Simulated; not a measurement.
Q: Charge is removed step by step from the 3d up level of Rn65+, starting from [Ar] 3d(up 3, down 0). Level of theory: scalar-relativistic Kohn-Sham, r2SCAN, spin-polarised, spherical densities, finite nucleus; meta-GGA in the generalised Kohn-Sham scheme; Fermi nuclear charge, rms radius 5.6915 fm (a radial shooting solver on a logarithmic mesh with Libxc functionals). At the starting occupation the eigenvalue is -7307.2 eV. Estimate the energy to remove one whole electron from this level, the eigenvalue at the end, and how far E(n) bends from a straight line.

A: Delta-SCF 7384.0 eV; final eigenvalue -7468.5 eV; the deviation from the straight line is -20.157 eV at 0.5 electron removed, the largest on the grid computed. Slater's transition state (half an electron removed) gives 7387.8 eV. Integrating minus the eigenvalue over the occupation (Janak's theorem) gives 7387.8 eV. In this scalar-relativistic scheme the density is built from large components alone, so the theorem holds only approximately. The mean slope of the eigenvalue, de/dn, is 161 eV per electron. Ionisation energy of Rn65+ in the NIST Atomic Spectra Database: 7450 eV (theoretical).

Beside tabulated values, note that scalar-relativistic runs lack spin-orbit coupling.

Cost: 5 timed runs behind this took 0.12 to 0.13 s of wall time each (median 0.12 s), on one thread (processor not recorded).
